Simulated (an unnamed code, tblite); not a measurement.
Removing an electron: trans-Pt(CN)2(AsH3)2 (C₂H₆As₂N₂Pt). The state is a singlet with charge 0. Geometry: r2SCAN-D4/def2-SVP. The unnamed code, gas phase; energy differences of separate SCF runs; the oxidised species was run as a doublet alone.

```xyz
13

Pt    0.001    0.002   -0.009
C     0.114    0.326   -1.984
N     0.180    0.515   -3.138
As    2.313   -0.606    0.034
H     2.738   -1.645    1.034
H     3.275    0.502    0.367
H     2.926   -1.133   -1.234
C    -0.112   -0.323    1.967
N    -0.178   -0.512    3.121
As   -2.313    0.606   -0.035
H    -2.870    1.269    1.194
H    -3.284   -0.532   -0.195
H    -2.787    1.530   -1.122
```

In the def2 sets Pt takes a core potential; there is no spin–orbit coupling. The xTB rows come from tblite.

| level | −HOMO (eV) | vertical IE (eV) | −LUMO (eV) | HOMO–LUMO gap (eV) |
| --- | --- | --- | --- | --- |
| GFN1-xTB | 11.53 | 14.20 | 8.09 | 3.43 |
| GFN2-xTB | 10.21 | 12.94 | 7.23 | 2.98 |
| PBE-D4/def2-TZVP | 6.41 | 9.10 | 2.73 | 3.68 |
| r2SCAN-D4/def2-TZVP | 6.65 | 9.16 | 2.55 | 4.09 |
| PBE0-D4/def2-TZVP | 7.70 | 9.41 | 1.83 | 5.87 |

Relaxing the oxidised species (r2SCAN-D4/def2-SVP) changes its energy by -0.12 eV at PBE-D4/def2-TZVP, so the adiabatic ionisation energy to this nearest minimum is 8.98 eV. At PBE0-D4/def2-TZVP it is 9.31 eV.   Raw xTB energy differences between charge states are shifted by several eV; the methods need an empirical correction for them.

Wall-clock times with 13 atoms in the input: PBE-D4/def2-TZVP single point in the unnamed code (3 runs), 5.5 to 12 s each on 4 threads; r2SCAN-D4/def2-TZVP single point in the unnamed code (2 runs), 11 to 27 s each on 4 threads; PBE0-D4/def2-TZVP single point in the unnamed code (2 runs), 16 to 43 s each on 4 threads. They ran on Arm Neoverse V1. The hosts were shared with other jobs. The unnamed code was a development build.
